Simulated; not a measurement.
One change: `C[S][Zn][NH2]` becomes `C[S][Zn][SH]`.

PBE0-D4/def2-TZVP geometries, multiplicity 1. Each molecule was computed in one conformer, which needn't be the lowest.

Scalar relativity is left out up to krypton.

```
                                      property  `C[S][Zn][NH2]`
         LUMO energy (ωB97M-V/def2-TZVPP) / eV             0.99
size of the dipole moment (PBE/def2-TZVPP) / D             1.04
       HOMO–LUMO gap (ωB97M-V/def2-TZVPP) / eV             9.82
           LUMO energy (B3LYP/def2-TZVPP) / eV            -0.78
         HOMO energy (ωB97M-V/def2-TZVPP) / eV            -8.83
         HOMO–LUMO gap (B3LYP/def2-TZVPP) / eV             5.64
```

(1) Give the same properties after the change, and the shifts. (Best estimate.)

Answers

(1) The program gave:
```tsv
property	`C[S][Zn][SH]`	shift
LUMO energy (ωB97M-V/def2-TZVPP) / eV	0.72	-0.27
size of the dipole moment (PBE/def2-TZVPP) / D	1.63	0.59
HOMO–LUMO gap (ωB97M-V/def2-TZVPP) / eV	9.79	-0.03
LUMO energy (B3LYP/def2-TZVPP) / eV	-1.14	-0.36
HOMO energy (ωB97M-V/def2-TZVPP) / eV	-9.07	-0.24
HOMO–LUMO gap (B3LYP/def2-TZVPP) / eV	5.52	-0.12
```

With PBE0 the HOMO falls by 0.25 eV and the LUMO falls by 0.39 eV, so the gap narrows by about 0.14 eV. PBE moves the HOMO by -0.25 eV and ωB97M-V by -0.24 eV. The zero-point energy changes by -41.4 kJ/mol with -3 modes. Dipoles are sizes alone; their direction can turn.

B3LYP here is the variant with VWN-RPA as its local correlation; programs differ in this.

Positive LUMOs are unbound, so they and the gaps depend on the basis.

Wall-clock times of runs on species here (8 to 9 atoms): PBE0-D4/def2-TZVPP single point (2 runs), 2.9 to 3.1 s each; B97M-V/def2-TZVPP single point (2 runs), 8.5 to 9 s each; wB97M-V/def2-TZVPP single point (2 runs), 10 to 11 s each; PBE0-D4/def2-TZVP relaxation (2 runs), 47 to 59 s each; PBE0-D4/def2-TZVP vibrational analysis (2 runs), 87 s to 2 min each. They ran on 4 threads of Arm Neoverse V1 (where recorded). Some hosts were shared with other jobs. The program was a development build.
